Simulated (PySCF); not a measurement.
Gas-phase equilibrium of 1 mol NF3, 0.5 mol H2O at 1800 K and 0.0100 bar, among 26 species (NH, O2, F2, N2, O, NO, F, HO2, HOF, H2O, H, FO, H2O2, O3, HF, H2, N2H2, NH2OH, N, N2O, NH3, F2O, NO2, NF3, NH2, OH). Only gases are allowed; each row takes one source of thermochemistry for all species, and Cantera finds the minimum.

Computed with PySCF and rigid-rotor harmonic-oscillator thermochemistry at 1 bar. 'Table' is the NASA 1993 thermochemical table (part measured, part estimated). † marks an energy on the PBE0/def2-TZVP geometry and frequencies; other levels use their own. MP2 and CCSD(T) freeze the core. 6-31G* has spherical d functions here. Open shells (unrestricted) among the columns below: O2 (multiplicity 3), O (multiplicity 3, electronic degeneracy 9), F (multiplicity 2, electronic degeneracy 6); the rest are closed-shell singlets. Spin-orbit splitting is ignored; it lowers the true energy and changes the entropy of O, F. B3LYP is the form with VWN-RPA correlation. MP2 isn't extrapolated to the basis-set limit. CCSD(T) isn't extrapolated to the basis-set limit. The harmonic model lacks anharmonicity and excited electronic states, which grow with temperature; levels with a mode under 35 cm⁻¹ are left out.

Molecules larger than those listed are left out. Also missing: (HF)n, which can matter at low temperature or high pressure. Table species left out: FO2, HNO, HNO2, HNO3, H2F2, H3F3, H4F4, NF, NF2, NO3, N2H4.

Mole fractions:

| thermochemistry | x F | x HF | x N2 | x O2 | x O |
|---|---|---|---|---|---|
| table | 0.53 | 0.27 | 0.13 | 0.066 | 0.00031 |
| B3LYP/6-31G* | 0.53 | 0.27 | 0.13 | 0.066 | 0.00020 |
| CCSD(T)/def2-SVP† | 0.53 | 0.27 | 0.13 | 0.065 | 0.0019 |
| M06-2X/def2-TZVP† | 0.53 | 0.27 | 0.13 | 0.066 | 0.00027 |
| MP2/def2-TZVPP† | 0.53 | 0.27 | 0.13 | 0.066 | 0.00018 |
| PBE0/def2-QZVP† | 0.53 | 0.27 | 0.13 | 0.066 | 0.00020 |
| ωB97M-V/def2-TZVP† | 0.53 | 0.27 | 0.13 | 0.066 | 0.00024 |
The most sensitive of these is O: it spans a factor of 10^1.0 over these rows; at this temperature one factor of ten is RT ln 10 = 34 kJ/mol.
